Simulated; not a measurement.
Db7+, 98 electrons, occupied as [Rn] 5f12.

Calculated with a radial shooting solver on a logarithmic mesh with Libxc functionals: scalar-relativistic Kohn-Sham, PBE, spin-unpolarised, spherical densities, finite nucleus; Fermi nuclear charge, rms radius 5.96 fm (estimated from 0.836 A^(1/3) + 0.57 fm).

Energy parts (eV):
part                       energy
total                 -1073121.17
kinetic                1350753.22
electron-nucleus      -2788107.13
Hartree                 380548.85
exchange-correlation    -16316.10

Orbitals (lengths in bohr, moments of r in powers of bohr; r(max) is where P^2 peaks):
orbital  occ.  eigenvalue (eV)       <r^4>  <1/r>      <r>    r(max)
1s          2        -161728.6   9.317e-08  159.7  0.01105  0.006214
2s          2        -31999.84  0.00001185  37.73  0.04635   0.03880
2p          6        -25103.49  0.00001275  28.72  0.04520   0.03476
3s          2        -8485.660   0.0004179  13.66   0.1202    0.1112
3p          6        -6625.284   0.0005655  11.20   0.1279    0.1176
3d         10        -5334.727   0.0004478  10.19   0.1173   0.09689
4s          2        -2399.691    0.007939  5.991   0.2572    0.2463
4p          6        -1795.609     0.01203  5.040   0.2835    0.2703
4d         10        -1303.673     0.01467  4.532   0.2927    0.2727
4f         14        -822.7841     0.01410  4.188   0.2804    0.2315
5s          2        -650.4880      0.1220  2.807   0.5149    0.4960
5p          6        -453.2133      0.2121  2.352   0.5879    0.5599
5d         10        -279.5340      0.3814  1.996   0.6698    0.6193
6s          2        -175.9371       2.297  1.252    1.075     1.007
6p          6        -124.1689       5.001  1.001    1.302     1.203
5f         12        -118.9889       1.201  1.532   0.8476    0.7117

The highest occupied level is 5f at -118.99 eV. Summed over all electrons, <r^2> = 35.23 bohr^2, which gives a Langevin (diamagnetic) susceptibility term of -27.9 x 10^-6 cm^3/mol. The density falls to 0.001 e/bohr^3 at r = 2.73 bohr. For comparison, the ionisation energy in NIST's Atomic Spectra Database is 126 eV (theoretical). In exact Kohn-Sham theory the highest level is minus the ionisation energy, but local and semilocal functionals leave it too shallow, through self-interaction and a potential that decays too fast; potentials with the right tail come closer. The electron density at the nucleus is 2.137e+07 e/bohr^3 (large components only).

Beside tabulated values, note that spin-unpolarised runs miss the spin-polarisation part of the exchange energy of open shells, and scalar-relativistic runs lack spin-orbit coupling.

The run behind this needed 0.15 s (wall time) on one thread (processor not recorded).
